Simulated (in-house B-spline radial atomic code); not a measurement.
Orbital energies and mean radii along the 11-electron series, configuration [Ne] 3s1. The effective charge is n√(-2ε), a non-relativistic measure. Computed with an all-electron radial atomic-structure program (B-spline basis): Dirac-Hartree-Fock, average of the configuration, finite nuclei.

For ions that NIST doesn't list, the configuration is carried over from the isoelectronic series.

```csv
ion,Z,energy of 2s1/2 (Eh),mean radius of 2s1/2 (bohr),energy of 2p1/2 (Eh),mean radius of 2p1/2 (bohr),energy of 3s1/2 (Eh),mean radius of 3s1/2 (bohr),effective charge of 2s1/2
Ds99+,110,-1770.04,0.041234,-1737.31,0.032177,-714.08,0.10335,119
Rg100+,111,-1817.04,0.040522,-1784.23,0.031528,-732.07,0.10177,120.57
Cn101+,112,-1865.24,0.039819,-1832.47,0.030885,-750.46,0.10021,122.16
Fl103+,114,-1965.56,0.038435,-1933.21,0.029613,-788.54,0.097142,125.4
Mc104+,115,-2017.83,0.037752,-1985.87,0.028983,-808.27,0.095633,127.05
Lv105+,116,-2071.51,0.037077,-2040.14,0.028357,-828.46,0.094142,128.73
Ts106+,117,-2126.75,0.036407,-2096.14,0.027734,-849.14,0.092665,130.44
Og107+,118,-2183.58,0.035744,-2153.95,0.027113,-870.34,0.091203,132.17
```

(1) How does the screening of 2s1/2 change?

Results:

(1) Z less the effective charge goes from -9.00 at Z = 110 to -14.17 at Z = 118.

Cost: 8 timed runs behind this took 0.31 to 0.43 s of wall time each (median 0.38 s), on one thread (processor not recorded).
